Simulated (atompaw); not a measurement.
Reading a pseudo-wave (thorium (Th))

Columns: radius, all-electron u(r) and pseudo u(r) of the 6s shell (level -45.89 eV) of thorium in the configuration [Xe] 4f14 5d10 5f0 6s2 6p6 6d2 7s2 7p0; PBE, scalar-relativistic, PAW (atompaw) scheme, atompaw 4.2.0.5.

| r (bohr) | all-electron | pseudo |
| --- | --- | --- |
| 0.115 | -0.2662 | 0.1389 |
| 0.231 | 0.3361 | 0.2755 |
| 0.346 | 0.1237 | 0.4041 |
| 0.462 | -0.3859 | 0.5236 |
| 0.577 | -0.5466 | 0.6293 |
| 0.692 | -0.3654 | 0.7200 |
| 0.808 | -0.0196 | 0.7944 |
| 0.923 | 0.3357 | 0.8502 |
| 1.038 | 0.6257 | 0.8876 |
| 1.154 | 0.8266 | 0.9067 |
| 1.269 | 0.9389 | 0.9079 |
| 1.385 | 0.9804 | 0.8925 |
| 1.500 | 0.9688 | 0.8625 |
| 1.615 | 0.9212 | 0.8200 |
| 1.731 | 0.8508 | 0.7669 |
| 1.846 | 0.7695 | 0.7067 |
| 1.962 | 0.6835 | 0.6410 |
| 2.077 | 0.5996 | 0.5736 |
| 2.192 | 0.5203 | 0.5062 |
| 2.308 | 0.4469 | 0.4406 |
| 2.423 | 0.3815 | 0.3793 |
| 2.538 | 0.3238 | 0.3234 |
| 2.654 | 0.2730 | 0.2731 |
| 2.769 | 0.2295 | 0.2296 |
| 2.885 | 0.1919 | 0.1919 |
| 3.000 | 0.1603 | 0.1603 |

(1) How many radial nodes do the two functions have?

(2) Is the pseudo-wave norm-conserving?

Results:

(1) The all-electron 6s function has n − l − 1 = 5 (the table is too coarse to show those close to the nucleus); the pseudo-wave has 0, since the states of the same l below it are removed with the core.

(2) No, it belongs to a PAW set: the norm inside the radius is not constrained, and the difference is carried by the augmentation charge.

Cost: the atompaw run behind this took 23 s of wall time on one thread (processor not recorded).
